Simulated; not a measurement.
Results at the PBE0-D4/def2-TZVP geometry: LUMO energy (B3LYP/def2-TZVPP) -1.89 eV; HOMO–LUMO gap (ωB97M-V/def2-TZVPP) 10.59 eV; HOMO energy (ωB97M-V/def2-TZVPP) -10.49 eV.

Each molecule was computed in one conformer, which needn't be the lowest.

Task: Which molecule gave them?
A. `C=[CH][AlH][Cl]`
B. `CC[N](C)[AlH2]`
C. `C[S][Al]([F])[Cl]`
D. `[NH2][Al]([NH2])[O][SiH3]`

Result: A. The others give `C[S][Al]([F])[Cl]`: -1.19, 10.53, -9.76; `CC[N](C)[AlH2]`: -0.93, 9.59, -8.75; `[NH2][Al]([NH2])[O][SiH3]`: -0.44, 10.78, -9.44.

B3LYP here is the variant with VWN-RPA as its local correlation; programs differ in this.

Wall-clock times of runs on species here: PBE0-D4/def2-TZVP vibrational analysis (4 runs), 2.1 to 3 min each. They ran on 2 to 4 threads (processor not recorded). Development build of the program.
